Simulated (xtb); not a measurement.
Level of theory: GFN2-xTB in xtb 6.7.1.

```
xtb start.xyz --ohess tight --gfn 2 --chrg 0 --uhf 0 --iterations 400

# start.xyz
6

C     -0.854655    -0.092234     0.451013
N      0.358334     0.064312     0.853453
C      1.271882     0.144094    -0.120992
N      2.040302     0.209865    -0.985409
H     -1.668993    -0.167231     1.189616
H     -1.146870    -0.158806    -0.613135
```

Output:

```
[...]
          :  Broyden damping             0.4000000          :
          :  net charge                          0          :
          :  unpaired electrons                  0          :
          ...................................................

 iter      E             dE          RMSdq      gap      omega  full diag
   1    -11.2797901 -0.112798E+02  0.174E-04    2.54       0.0  T
   2    -11.2797901 -0.336335E-10  0.128E-04    2.54     319.1  T
   3    -11.2797901 -0.440448E-10  0.581E-05    2.54     702.7  T

   *** convergence criteria satisfied after 3 iterations ***

         #    Occupation            Energy/Eh            Energy/eV
      -------------------------------------------------------------
         1        2.0000           -0.6974595             -18.9788
       ...           ...                  ...                  ...
         4        2.0000           -0.5799437             -15.7811
         5        2.0000           -0.5560175             -15.1300
         6        2.0000           -0.5529549             -15.0467
         7        2.0000           -0.4956805             -13.4882
         8        2.0000           -0.4712849             -12.8243
         9        2.0000           -0.4393247             -11.9546
        10        2.0000           -0.4149369             -11.2910 (HOMO)
        11                         -0.3214867              -8.7481 (LUMO)
        12                         -0.1917964              -5.2190
        13                         -0.1554934              -4.2312
        14                          0.0814537               2.2165
        15                          0.1342691               3.6536
       ...                                ...                  ...
        18                          1.1912970              32.4168
      -------------------------------------------------------------
                  HL-Gap            0.0934502 Eh            2.5429 eV
             Fermi-level           -0.3682118 Eh          -10.0196 eV


         :::::::::::::::::::::::::::::::::::::::::::::::::::::
         ::                     SUMMARY                     ::
         :::::::::::::::::::::::::::::::::::::::::::::::::::::
         :: total energy             -11.068026560896 Eh    ::
         :: gradient norm              0.000255930160 Eh/a0 ::
         :: HOMO-LUMO gap              2.542910598433 eV    ::
         ::.................................................::
         :: SCC energy               -11.279790277609 Eh    ::
         :: -> isotropic ES            0.013289594229 Eh    ::
         :: -> anisotropic ES          0.002793194347 Eh    ::
         :: -> anisotropic XC          0.024186475463 Eh    ::
         :: -> dispersion             -0.002358707464 Eh    ::
         :: repulsion energy           0.211763716713 Eh    ::
         :: add. restraining           0.000000000000 Eh    ::
         :: total charge               0.000000000000 e     ::
         :::::::::::::::::::::::::::::::::::::::::::::::::::::

           -------------------------------------------------
          |                Numerical Hessian                |
           -------------------------------------------------
step length          :   0.00500
SCC accuracy         :   0.30000
Hessian scale factor :   1.00000
frozen atoms in %    :   0.00000    0
RMS gradient         :   0.00026
estimated CPU  time      0.00 min
estimated wall time      0.00 min

writing file <hessian>.

 projected vibrational frequencies (cm⁻¹)
eigval :       -0.00    -0.00    -0.00    -0.00     0.00     0.00
eigval :      221.37   297.95   552.57   699.50   974.66  1001.17
eigval :     1149.23  1418.64  1738.38  2341.91  2940.23  3058.48
           -------------------------------------------------
          |                Property Printout                |
           -------------------------------------------------

    * Orbital Energies and Occupations

         #    Occupation            Energy/Eh            Energy/eV
      -------------------------------------------------------------
         1        2.0000           -0.6974593             -18.9788
         2        2.0000           -0.6588322             -17.9277
         3        2.0000           -0.6326430             -17.2151
         4        2.0000           -0.5799434             -15.7811
         5        2.0000           -0.5560172             -15.1300
         6        2.0000           -0.5529547             -15.0467
         7        2.0000           -0.4956804             -13.4882
         8        2.0000           -0.4712848             -12.8243
         9        2.0000           -0.4393245             -11.9546
        10        2.0000           -0.4149369             -11.2910 (HOMO)
        11                         -0.3214865              -8.7481 (LUMO)
        12                         -0.1917964              -5.2190
        13                         -0.1554933              -4.2312
        14                          0.0814540               2.2165
        15                          0.1342693               3.6537
        16                          0.2681074               7.2956
        17                          0.5496785              14.9575
        18                          1.1912971              32.4168
      -------------------------------------------------------------
                  HL-Gap            0.0934505 Eh            2.5429 eV
             Fermi-level           -0.3682117 Eh          -10.0196 eV

     #   Z          covCN         q      C6AA      α(0)
     1   6 C        2.808     0.054    26.778     8.478
     2   7 N        1.822    -0.110    24.163     7.284
     3   6 C        1.868     0.175    26.943     8.384
     4   7 N        0.911    -0.250    26.500     7.445
     5   1 H        0.925     0.079     1.987     2.204
     6   1 H        0.924     0.052     2.293     2.368

 Mol. C6AA /au·bohr⁶  :        543.868446
 Mol. C8AA /au·bohr⁸  :      12775.315796
 Mol. α(0) /au        :         36.163126

Wiberg/Mayer (AO) data.
largest (>0.10) Wiberg bond orders for each atom

 ---------------------------------------------------------------------------
     #   Z sym  total        # sym  WBO       # sym  WBO       # sym  WBO
 ---------------------------------------------------------------------------
     1   6 C    3.948 --     2 N    1.855     5 H    0.964     6 H    0.956
                             4 N    0.169
     2   7 N    3.303 --     1 C    1.855     3 C    1.266     4 N    0.150
     3   6 C    3.951 --     4 N    2.657     2 N    1.266
     4   7 N    2.987 --     3 C    2.657     1 C    0.169     2 N    0.150
     5   1 H    0.994 --     1 C    0.964
     6   1 H    0.997 --     1 C    0.956
 ---------------------------------------------------------------------------

Topologies differ in total number of bonds
Writing topology from bond orders to xtbtopo.mol

molecular dipole:
                 x           y           z       tot (Debye)
 q only:       -1.171      -0.129       0.365
   full:       -1.711      -0.192       0.386       4.485
molecular quadrupole (traceless):
                xx          xy          yy          xz          yz          zz
 q only:       -2.251      -0.367       1.237       1.351       0.149       1.015
  q+dip:       -3.443      -0.534       1.691       2.197       0.258       1.752
   full:       -4.698      -0.882       3.556       3.156       0.297       1.142

           -------------------------------------------------
          |                Geometry Summary                 |
           -------------------------------------------------

      molecular mass/u    :       54.0507597
   center of mass at/Å    :        0.6948858       0.0794915       0.0179440
  moments of inertia/u·Å² :        0.5602439E+01   0.9679498E+02   0.1023974E+03
rotational constants/cm⁻¹ :        0.3008981E+01   0.1741581E+00   0.1646295E+00

 * 5 selected distances

     #   Z          #   Z                                           value/Å
     1   6 C        2   7 N                                       1.2572804
     2   7 N        3   6 C                                       1.3044174 (max)
     3   6 C        4   7 N                                       1.1506921
     1   6 C        5   1 H                                       1.0820506 (min)
     1   6 C        6   1 H                                       1.0908868

 * 2 distinct bonds (by element types)

   Z      Z             #   av. dist./Å        max./Å        min./Å
   1 H    6 C           2     1.0864687     1.0908868     1.0820506
   6 C    7 N           3     1.2374633     1.3044174     1.1506921

           -------------------------------------------------
          |               Frequency Printout                |
           -------------------------------------------------
 projected vibrational frequencies (cm⁻¹)
eigval :       -0.00    -0.00    -0.00    -0.00     0.00     0.00
eigval :      221.37   297.95   552.57   699.50   974.66  1001.17
eigval :     1149.23  1418.64  1738.38  2341.91  2940.23  3058.48
 reduced masses (amu)
   1: 11.02   2: 12.82   3: 12.77   4: 12.80   5:  8.44   6: 13.00   7: 10.86   8:  8.53
   9: 11.80  10:  7.84  11:  3.88  12: 10.52  13:  6.54  14:  2.18  15: 12.84  16: 12.76
  17:  1.74  18:  1.80
 IR intensities (km·mol⁻¹)
   1:  6.48   2:  0.41   3:  4.33   4:  0.05   5:  9.41   6:  1.39   7:  9.20   8: 15.69
   9: 24.09  10:  6.22  11: 11.96  12:  9.78  13: 25.84  14:  0.47  15: 48.82  16:148.85
  17: 46.80  18:  5.19
 Raman intensities (Ä⁴*amu⁻¹)
   1:  0.00   2:  0.00   3:  0.00   4:  0.00   5:  0.00   6:  0.00   7:  0.00   8:  0.00
   9:  0.00  10:  0.00  11:  0.00  12:  0.00  13:  0.00  14:  0.00  15:  0.00  16:  0.00
Molecule has the following symmetry elements: (sigma)
It seems to be the Cs point group
  17:  0.00  18:  0.00
 output can be read by thermo (or use thermo option).
 writing <g98.out> molden fake output.
 recommended (thermochemical) frequency scaling factor: 1.0
           -------------------------------------------------
          |             Thermodynamic Functions             |
           -------------------------------------------------

cs  symmetry found (for desy threshold:  0.10E+00) used in thermo

          ...................................................
          :                      SETUP                      :
          :.................................................:
          :  # frequencies                          12      :
          :  # imaginary freq.                       0      :
          :  linear?                             false      :
          :  only rotor calc.                    false      :
          :  symmetry                               cs      :
          :  rotational number                       1      :
          :  scaling factor                  1.0000000      :
          :  rotor cutoff                   50.0000000 cm⁻¹ :
          :  imag. cutoff                  -20.0000000 cm⁻¹ :
          :.................................................:

    mode    ω/cm⁻¹     T·S(HO)/kcal·mol⁻¹    T·S(FR)/kcal·mol⁻¹   T·S(vib)
   ------------------------------------------------------------------------
       1    221.37    -0.58076 ( 99.74%)    -0.61547 (  0.26%)    -0.58085
       2    297.95    -0.42587 ( 99.92%)    -0.52754 (  0.08%)    -0.42595
   ------------------------------------------------------------------------

   temp. (K)  partition function   enthalpy   heat capacity  entropy
                                   cal/mol     cal/K/mol   cal/K/mol   J/K/mol
 298.15  VIB   2.27                  852.343      6.605      4.491
         ROT  0.180E+05              888.752      2.981     22.452
         INT  0.409E+05             1741.095      9.586     26.944
         TR   0.384E+27             1481.254      4.968     37.867
         TOT                        3222.3489    14.5538    64.8108   271.1682

       T/K    H(0)-H(T)+PV         H(T)/Eh          T*S/Eh         G(T)/Eh
   ------------------------------------------------------------------------
    298.15    0.513514E-02    0.424836E-01    0.307937E-01    0.116899E-01
   ------------------------------------------------------------------------

         :::::::::::::::::::::::::::::::::::::::::::::::::::::
         ::                  THERMODYNAMIC                  ::
         :::::::::::::::::::::::::::::::::::::::::::::::::::::
         :: total free energy         -11.056336619752 Eh   ::
         ::.................................................::
         :: total energy              -11.068026560896 Eh   ::
         :: zero point energy           0.037348487274 Eh   ::
         :: G(RRHO) w/o ZPVE           -0.025658546130 Eh   ::
         :: G(RRHO) contrib.            0.011689941144 Eh   ::
         :::::::::::::::::::::::::::::::::::::::::::::::::::::

optimized geometry written to: xtbopt.xyz

           -------------------------------------------------
          | TOTAL ENERGY              -11.068026560896 Eh   |
          | TOTAL ENTHALPY            -11.025542933715 Eh   |
          | TOTAL FREE ENERGY         -11.056336619752 Eh   |
          | GRADIENT NORM               0.000255850252 Eh/α |
          | HOMO-LUMO GAP               2.542916537858 eV   |
           -------------------------------------------------

------------------------------------------------------------------------
```

Cost: roughly 0.18 core-seconds.
